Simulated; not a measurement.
Results of a calculation; reference values are marked as such.
Correlation energies from several functionals, in hartree. Species: Cs+ [Xe]; Hf4+ [Xe] 4f14; Tl2+ [Xe] 4f14 5d10 6s1; Lr3+ [Rn] 5f14; Cs [Xe] 6s1. Level of theory: non-relativistic Kohn-Sham, exchange-only LDA, spin-polarised, spherical densities, point nucleus (a radial shooting solver on a logarithmic mesh with Libxc functionals). Every spin shell is full or empty, so the densities are truly spherical. Functionals are evaluated on that one density, not self-consistently.

[
 {"functional": "PW92", "Cs+": "-5.2382", "Hf4+": "-7.1706", "Tl2+": "-8.3435", "Lr3+": "-10.977", "Cs": "-5.2552"},
 {"functional": "VWN5", "Cs+": "-5.2604", "Hf4+": "-7.2007", "Tl2+": "-8.3777", "Lr3+": "-11.020", "Cs": "-5.2776"},
 {"functional": "PZ", "Cs+": "-5.2389", "Hf4+": "-7.1749", "Tl2+": "-8.3499", "Lr3+": "-10.992", "Cs": "-5.2559"},
 {"functional": "Wigner", "Cs+": "-2.8919", "Hf4+": "-3.7058", "Tl2+": "-4.2781", "Lr3+": "-5.4639", "Cs": "-2.9006"},
 {"functional": "Chachiyo", "Cs+": "-5.1710", "Hf4+": "-7.0916", "Tl2+": "-8.2533", "Lr3+": "-10.869", "Cs": "-5.1879"},
 {"functional": "PBE", "Cs+": "-2.9456", "Hf4+": "-4.1565", "Tl2+": "-4.9122", "Lr3+": "-6.6167", "Cs": "-2.9523"},
 {"functional": "PBEsol", "Cs+": "-3.3286", "Hf4+": "-4.6631", "Tl2+": "-5.4947", "Lr3+": "-7.3594", "Cs": "-3.3381"},
 {"functional": "LYP", "Cs+": "-2.7709", "Hf4+": "-3.7317", "Tl2+": "-4.3354", "Lr3+": "-5.6292", "Cs": "-2.7793"},
 {"functional": "P86", "Cs+": "-3.3409", "Hf4+": "-4.6774", "Tl2+": "-5.5129", "Lr3+": "-7.3972", "Cs": "-3.3530"},
 {"functional": "PW91", "Cs+": "-3.1805", "Hf4+": "-4.4712", "Tl2+": "-5.2701", "Lr3+": "-7.0771", "Cs": "-3.1876"},
 {"functional": "OP (B88)", "Cs+": "-2.6939", "Hf4+": "-3.6653", "Tl2+": "-4.2571", "Lr3+": "-5.5628", "Cs": "-2.6979"},
 {"functional": "SCAN", "Cs+": "-2.9371", "Hf4+": "-4.2043", "Tl2+": "-4.9391", "Lr3+": "-6.6775", "Cs": "-2.9520"},
 {"functional": "B95", "Cs+": "-3.6052", "Hf4+": "-5.1856", "Tl2+": "-6.1028", "Lr3+": "-8.2970", "Cs": "-3.6103"},
 {"functional": "Tao-Mo", "Cs+": "-2.8480", "Hf4+": "-4.0604", "Tl2+": "-4.8039", "Lr3+": "-6.5007", "Cs": "-2.8537"}
]

Time and hardware: 5 timed runs behind this took 0.2 to 0.39 s of wall time each (median 0.3 s), on one thread (processor not recorded).
